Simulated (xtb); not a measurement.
xtb input:

```bash
xtb mol.xyz --gfn 2 --ohess tight --chrg 0 --uhf 0
```
mol.xyz:
```
2

Ca     0.04586041    -0.06474048    -0.93525792
O     -0.00525689     0.01795981     0.91336990
```

**Question.** Which total energy does the run end on?

**Answer.** -4.44953 Eh (GFN2-xTB).
